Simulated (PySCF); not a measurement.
PySCF input (CCSD(T)/cc-pVDZ):

```python
from pyscf import gto, scf, mp, cc as ccmod

mol = gto.M(
    atom='''
    Si   -1.18570912    0.14764476   -0.01563206
    Si    1.00481334   -0.04033968    0.00841917
    H    -1.32550406   -1.38275470    0.07066875
    H     1.90470915   -1.24441151    0.08247083
    H     1.95333576    1.12489513   -0.05215915
    ''',
    basis='cc-pvdz',
    charge=-1,
    spin=0,
    verbose=4,
)

mf = scf.RHF(mol)
mf.conv_tol = 1e-10
mf.max_cycle = 100
mf.kernel()
mp2 = mp.MP2(mf, frozen=10).run()
cc = ccmod.CCSD(mf, frozen=10)
cc.max_cycle = 100
cc.kernel()
et = cc.ccsd_t()
print(f'E(CCSD(T)) = {cc.e_tot + et:.9f}')
```

Output:

```
PySCF version 2.14.0

[INPUT] verbose = 4
[INPUT] num. atoms = 5
[INPUT] num. electrons = 32
[INPUT] charge = -1
[INPUT] spin (= nelec alpha-beta = 2S) = 0
[INPUT] symmetry False subgroup None
[INPUT] Mole.unit = angstrom
[INPUT] Symbol           X                Y                Z      unit          X                Y                Z       unit  Magmom
[INPUT]  1 Si    -1.185709120000   0.147644760000  -0.015632060000 AA   -2.240665500199   0.279008160127  -0.029540312163 Bohr   0.0
[INPUT]  2 Si     1.004813340000  -0.040339680000   0.008419170000 AA    1.898822018909  -0.076230947153   0.015909925496 Bohr   0.0
[INPUT]  3 H     -1.325504060000  -1.382754700000   0.070668750000 AA   -2.504839650399  -2.613027680455   0.133544583065 Bohr   0.0
[INPUT]  4 H      1.904709150000  -1.244411510000   0.082470830000 AA    3.599378640453  -2.351596940156   0.155847281966 Bohr   0.0
[INPUT]  5 H      1.953335760000   1.124895130000  -0.052159150000 AA    3.691269615719   2.125743714557  -0.098566508390 Bohr   0.0

nuclear repulsion = 69.542086522759
number of shells = 19
number of NR pGTOs = 103
number of NR cGTOs = 51
basis = cc-pvdz
ecp = {}

******** <class 'pyscf.scf.hf.RHF'> ********
method = RHF
initial guess = minao
damping factor = 0
level_shift factor = 0
DIIS = <class 'pyscf.scf.diis.CDIIS'>
diis_start_cycle = 1
diis_space = 8
diis_damp = 0
SCF conv_tol = 1e-10
SCF conv_tol_grad = None
SCF max_cycles = 100
direct_scf = True
direct_scf_tol = 1e-13
Set gradient conv threshold to 1e-05
Initial guess from minao.
init E= -579.275372957414
  HOMO = -0.158166801544118  LUMO = 0.00354283613158568  gap/eV = 4.40034
cycle= 1 E= -579.522795950133  delta_E= -0.247  |g|= 0.183  |ddm|= 1.73
  HOMO = -0.0399043003232973  LUMO = 0.259684547967439  gap/eV = 8.15223
cycle= 2 E= -579.543390823607  delta_E= -0.0206  |g|= 0.0642  |ddm|= 0.395
  HOMO = -0.059593057174343  LUMO = 0.245874809637789  gap/eV = 8.31220
cycle= 3 E= -579.54607250639  delta_E= -0.00268  |g|= 0.0234  |ddm|= 0.197
  HOMO = -0.0588995212411665  LUMO = 0.249078889846997  gap/eV = 8.38052
cycle= 4 E= -579.546642932545  delta_E= -0.00057  |g|= 0.00775  |ddm|= 0.0838
  HOMO = -0.0575331920093136  LUMO = 0.249959214134019  gap/eV = 8.36729
cycle= 5 E= -579.546707874635  delta_E= -6.49e-05  |g|= 0.00353  |ddm|= 0.0296
  HOMO = -0.0580306092553466  LUMO = 0.249877436084768  gap/eV = 8.37860
cycle= 6 E= -579.546736543254  delta_E= -2.87e-05  |g|= 0.00138  |ddm|= 0.0248
  HOMO = -0.0580828779852758  LUMO = 0.24979640343879  gap/eV = 8.37782
cycle= 7 E= -579.546740102275  delta_E= -3.56e-06  |g|= 0.00026  |ddm|= 0.00861
  HOMO = -0.0580690420856977  LUMO = 0.249798232292268  gap/eV = 8.37750
cycle= 8 E= -579.546740224344  delta_E= -1.22e-07  |g|= 6.12e-05  |ddm|= 0.00126
  HOMO = -0.0580627383421142  LUMO = 0.249801183999779  gap/eV = 8.37740
cycle= 9 E= -579.546740229714  delta_E= -5.37e-09  |g|= 1.27e-05  |ddm|= 0.000302
  HOMO = -0.0580633892927347  LUMO = 0.249800990038331  gap/eV = 8.37742
cycle= 10 E= -579.546740229905  delta_E= -1.91e-10  |g|= 2.63e-06  |ddm|= 6.05e-05
  HOMO = -0.0580635951986079  LUMO = 0.24980098695024  gap/eV = 8.37742
cycle= 11 E= -579.546740229915  delta_E= -1.02e-11  |g|= 5.03e-07  |ddm|= 1.35e-05
  HOMO = -0.0580636465292139  LUMO = 0.249800960187072  gap/eV = 8.37742
Extra cycle  E= -579.546740229915  delta_E=    0  |g|= 2.12e-07  |ddm|= 1.62e-06
converged SCF energy = -579.546740229915

******** <class 'pyscf.mp.mp2.RMP2'> ********
nocc = 6, nmo = 41
frozen orbitals 10
E(RMP2) = -579.753687694385  E_corr = -0.206947464470211
E(SCS-RMP2) = -579.760952899833  E_corr = -0.214212669917565
E_corr(same-spin) = -0.0393741778231021
E_corr(oppo-spin) = -0.167573286647109

******** <class 'pyscf.cc.ccsd.CCSD'> ********
CC2 = 0
CCSD nocc = 6, nmo = 41
frozen orbitals 10
max_cycle = 100
direct = 0
conv_tol = 1e-07
conv_tol_normt = 1e-05
diis_space = 6
diis_start_cycle = 0
diis_start_energy_diff = 1e+09
Init t2, MP2 energy = -579.753687695622  E_corr(MP2) -0.206947465707289
Init E_corr(CCSD) = -0.206947465707322
cycle = 1  E_corr(CCSD) = -0.23385887616212  dE = -0.0269114105  norm(t1,t2) = 0.062799
cycle = 2  E_corr(CCSD) = -0.24225919583285  dE = -0.00840031967  norm(t1,t2) = 0.0254406
cycle = 3  E_corr(CCSD) = -0.246393606550746  dE = -0.00413441072  norm(t1,t2) = 0.0125822
cycle = 4  E_corr(CCSD) = -0.246757490310342  dE = -0.00036388376  norm(t1,t2) = 0.0034506
cycle = 5  E_corr(CCSD) = -0.24649651270683  dE = 0.000260977604  norm(t1,t2) = 0.00162689
cycle = 6  E_corr(CCSD) = -0.246508623325494  dE = -1.21106187e-05  norm(t1,t2) = 0.000507068
cycle = 7  E_corr(CCSD) = -0.246518285160392  dE = -9.6618349e-06  norm(t1,t2) = 0.000175956
cycle = 8  E_corr(CCSD) = -0.246517486047578  dE = 7.99112815e-07  norm(t1,t2) = 6.48307e-05
cycle = 9  E_corr(CCSD) = -0.246516298542437  dE = 1.18750514e-06  norm(t1,t2) = 2.28348e-05
cycle = 10  E_corr(CCSD) = -0.246516061751768  dE = 2.3679067e-07  norm(t1,t2) = 5.89984e-06
cycle = 11  E_corr(CCSD) = -0.246515933344682  dE = 1.28407085e-07  norm(t1,t2) = 2.0434e-06
cycle = 12  E_corr(CCSD) = -0.246515892894041  dE = 4.04506409e-08  norm(t1,t2) = 8.46268e-07
CCSD converged
E(CCSD) = -579.7932561228092  E_corr = -0.2465158928940415
CCSD(T) correction = -0.0103345987776029
E(CCSD(T)) = -579.803590722
```
